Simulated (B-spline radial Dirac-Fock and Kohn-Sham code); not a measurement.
## Binding energies of Pa⁴⁸⁺

System: the Pa⁴⁸⁺ ion in the configuration [Kr] 4d7; nuclear rms radius 5.6995 fm (A = 231).

The computed values come from a B-spline atomic structure program: relaxed Dirac-Fock hole states (ΔSCF) with Breit and QED corrections and a finite nucleus. Correlation and solid-state effects are left out. Energies are counted from the vacuum level. Subshells whose hole state is unreliable or did not converge are left out.

All terms are in eV, carry their sign (relaxation lowers the binding energy) and add up to the binding energy; ⟨r⟩ is the mean radius of the orbital in the initial state.

```csv
subshell,−ε (Koopmans),relaxation,Breit,self-energy,vacuum polarisation,binding energy,⟨r⟩ (bohr)
K (1s),115741.9,-71.15,-463.76,-326.55,80.29,114960.8,0.014
L1 (2s),23608.5,-30.55,-58.44,-52.98,12.53,23479.1,0.057
L2 (2p1/2),22813.7,-36.07,-95.57,-4.35,1.40,22679.1,0.047
L3 (2p3/2),19183.4,-30.46,-52.18,-4.84,-0.38,19095.5,0.057
M1 (3s),7707.2,-8.85,-12.44,-12.71,2.98,7676.2,0.148
M2 (3p1/2),7352.4,-9.95,-20.25,-1.38,0.37,7321.2,0.139
M3 (3p3/2),6491.3,-8.14,-10.68,-1.33,-0.11,6471.0,0.156
M5 (3d5/2),5763.4,-9.94,-6.22,0.35,-0.12,5747.4,0.140
N1 (4s),3435.4,-1.49,-3.86,-3.98,0.94,3427.0,0.304
N2 (4p1/2),3271.2,-1.64,-6.13,-0.42,0.12,3263.1,0.300
N3 (4p3/2),2999.9,-1.32,-3.16,-0.42,-0.04,2994.9,0.326
"N4,5 (4d)",2719.5,-1.43,-2.02,0.15,-0.04,2716.2,0.321
```

For the deepest level, K (1s), the Breit terms make up -0.403 % of the binding energy, QED -0.214 % and orbital relaxation -0.062 %.

Spin-orbit splittings: 2p 3583.6 eV, 3p 850.2 eV, 4p 268.2 eV.

Going to the tabulated ground configuration of the next ion removes an electron from N4,5 (4d), computed at 2716.2 eV. NIST lists 2696 ± 4 eV as the ionisation energy of this species (theoretical), -20.20 eV from the computed value. Where a p, d or f shell is open in either ion the computed value averages over both j values and all terms, while the table refers to the lowest levels; that difference holds spin-orbit splitting (largest in heavy or highly charged ions), term energies where several electrons share open shells, and correlation, and it can reach 10 % or more.
